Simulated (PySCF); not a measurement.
Input for PySCF:
```python
from pyscf import gto, scf, dft

mol = gto.Mole()
mol.atom = '''
    Si    0.00000000   -0.00000000   -0.00000000
    H     0.21946869    1.49634988   -0.01781752
    H    -1.36537719    0.20760105    0.61659864
    H     1.36537719   -0.20760105   -0.61659864
    H    -0.21946869   -1.49634988    0.01781752
'''
mol.basis = 'cc-pvdz'
mol.charge = 1
mol.spin = 1
mol.verbose = 4
mol.build()

mf = dft.UKS(mol)
mf.xc = 'lda,vwn'
mf.kernel()
```

Question: Give the total energy at the level PySCF with SVWN5/cc-pVDZ.

Answer: -290.197693 Ha

Question: Give the Mulliken (on the basis functions themselves) charges in atom order at the level SVWN5/cc-pVDZ.

Answer: Si1 0.28, H2 0.18, H3 0.18, H4 0.18, H5 0.18

Question: Predict the HOMO energy from SVWN5/cc-pVDZ.

Answer: -12.87 eV

Question: What number of basis functions does SVWN5/cc-pVDZ give?

Answer: 38

Question: What nuclear repulsion energy does SVWN5/cc-pVDZ give?

Answer: 20.9326 Eh

These values belong to SiH4+ held square-planar, which isn't the cation's equilibrium structure (a complex of SiH2+ with H2), and to the state on which the SCF converged, which isn't shown to be the lowest.
